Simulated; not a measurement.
Molecule: C₅H₉O (charge 0, doublet). It need not be the lowest isomer of its formula. 
Structure (B3LYP-D3(BJ)/def2-TZVP minimum search):
```
C
H 1 1.0906
H 1 1.0968 2 107.97
C 1 1.4793 2 109.32 3 118.79
H 4 1.0856 1 119.08 2 -170.98
C 4 1.4247 5 117.66 1 177.57
O 6 1.2330 4 123.76 5 -178.33
H 6 1.1045 7 119.96 4 -179.79
C 1 1.5430 2 109.63 3 -117.55
H 9 1.0926 1 108.68 2 -62.09
H 9 1.0938 10 106.63 1 117.83
C 9 1.5250 10 110.00 11 119.19
H 12 1.0912 9 111.09 10 -58.38
H 12 1.0920 13 107.86 9 -121.86
H 12 1.0924 13 107.86 14 -116.11
```
Charge 0, spin multiplicity 2.

Dipole moments at this geometry, in debye (magnitudes).

```json
[
 {"level": "SVWN5/def2-TZVPD", "program": "unnamed code", "dipole (D)": "3.32"},
 {"level": "PBE/def2-TZVPD", "program": "unnamed code", "dipole (D)": "3.19"},
 {"level": "revPBE/def2-TZVPD", "program": "unnamed code", "dipole (D)": "3.16"},
 {"level": "B97M-V/def2-TZVPD", "program": "unnamed code", "dipole (D)": "3.13"},
 {"level": "B3LYP/def2-TZVPD", "program": "unnamed code", "dipole (D)": "3.24"},
 {"level": "PBE0/def2-TZVPD", "program": "unnamed code", "dipole (D)": "3.21"},
 {"level": "BHLYP/def2-TZVPD", "program": "unnamed code", "dipole (D)": "3.23"},
 {"level": "r2SCANh/def2-TZVPD", "program": "unnamed code", "dipole (D)": "3.16"},
 {"level": "r2SCAN0/def2-TZVPD", "program": "unnamed code", "dipole (D)": "3.16"},
 {"level": "HSE06/def2-TZVPD", "program": "unnamed code", "dipole (D)": "3.20"},
 {"level": "LC-wPBE/def2-TZVPD", "program": "unnamed code", "dipole (D)": "3.26"},
 {"level": "wB97M-V/def2-TZVPD", "program": "unnamed code", "dipole (D)": "3.24"},
 {"level": "wB97X-V/def2-TZVPD", "program": "unnamed code", "dipole (D)": "3.25"},
 {"level": "CCSD(T)/aug-cc-pVDZ", "program": "unnamed code", "dipole (D)": "3.03"}
]
```
